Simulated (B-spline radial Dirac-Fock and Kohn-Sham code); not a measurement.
Po⁴⁺: eigenvalues, ΔSCF and the reference

System: the Po⁴⁺ ion, configuration [Xe] 4f14 5d9 6s2 6p1 (not the ground configuration).

The density-functional columns are spherical, spin-unpolarised Dirac-Kohn-Sham results without Breit or QED terms: −ε is minus the orbital energy of the initial state and ΔSCF the difference of two total energies. The reference in the last column comes from multi-electron Dirac-Fock with separately optimised hole states, Breit and Lamb-shift corrections added in first order. All numbers are from a radial finite-basis atomic code, in eV; a selection of levels is shown. The Kohn-Sham columns are given as differences from the reference. For the 1s level of heavy atoms much of the gap between ΔSCF and the reference is the Breit and QED part, -536.5 eV here; for other levels the error of the functional can be larger.

```
level  LDA −ε − DF  LDA ΔSCF − DF  Dirac-Fock
   1s       -141.9         +526.7     93154.0
   2s       -178.8          -51.4     16993.5
2p1/2       -118.9          +46.2     16297.3
2p3/2       -144.3           -9.2     13869.2
   3s       -103.5          -64.0      4220.4
3p1/2        -82.4          -39.8      3908.6
3p3/2        -82.5          -44.7      3357.5
3d3/2        -59.2          -13.9      2854.2
   4s        -60.3          -41.1      1053.8
4p1/2        -51.0          -31.9       917.2
4p3/2        -50.3          -32.3       779.5
4d3/2        -36.8          -18.9       557.8
4f5/2        -17.2           +0.3       241.7
4f7/2        -17.4           -0.1       235.9
   5s        -21.5          -10.6       240.3
5p1/2        -16.2           -5.7       189.8
5p3/2        -16.5           -6.7       162.3
   5d         -7.8           +0.9       86.61
   6s         -3.0           +2.9       60.03
   6p         -3.9           +1.1       46.04
```

Values without a named source are computed, but for edge energies of neutral atoms, which are taken from tables.
